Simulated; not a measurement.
All-electron atom: the uranium ion U0.25+ in [Rn] 5f3 6d1 7s(up 1, down 0.75) (fractional occupations, a model configuration). Calculated with a radial shooting solver on a logarithmic mesh with Libxc functionals: scalar-relativistic Kohn-Sham, LDA (Slater exchange, Perdew-Wang correlation), spin-polarised, spherical densities, finite nucleus; open shells are filled with parallel spins first (spin-orbit coupling, left out, can overturn this in heavy ions); Fermi nuclear charge, rms radius 5.8571 fm.

Unscreened Slater integrals over Kohn-Sham orbitals (cm^-1). They are taken over the spin-up orbitals.

F0(6d,6d): 64235
F2(6d,6d): 33020
F4(6d,6d): 21610
F0(6d,5f): 80000
F2(6d,5f): 26730
F4(6d,5f): 14500
G1(6d,5f): 18349
G3(6d,5f): 12874
G5(6d,5f): 9460.4
F0(6d,7s): 55583
G2(6d,7s): 22211
F0(6d,6p): 77759
F2(6d,6p): 34271
G1(6d,6p): 35424
G3(6d,6p): 22069
F0(5f,5f): 136400
F2(5f,5f): 66156
F4(5f,5f): 42578
F6(5f,5f): 31029
F0(5f,7s): 63592
G3(5f,7s): 4853.8
F0(5f,6p): 117980
F2(5f,6p): 54646
G2(5f,6p): 40070
G4(5f,6p): 28853
F0(7s,7s): 50785
F0(7s,6p): 62308
G1(7s,6p): 6099.2
F0(6p,6p): 108810
F2(6p,6p): 59314

Derived for the open shells (J is the average intra-shell exchange parameter used in DFT+U). 5f: F4/F2 = 0.644, F6/F2 = 0.469, J = (286 F2 + 195 F4 + 250 F6)/6435 = 5436 cm^-1. 6d: Racah B = F2/49 - 5 F4/441 = 428.9 cm^-1, C = 35 F4/441 = 1715 cm^-1, C/B = 4.00, F4/F2 = 0.654, J = (F2 + F4)/14 = 3902 cm^-1.

Run time: the calculation behind this took 0.31 s of wall time on one thread (processor not recorded).
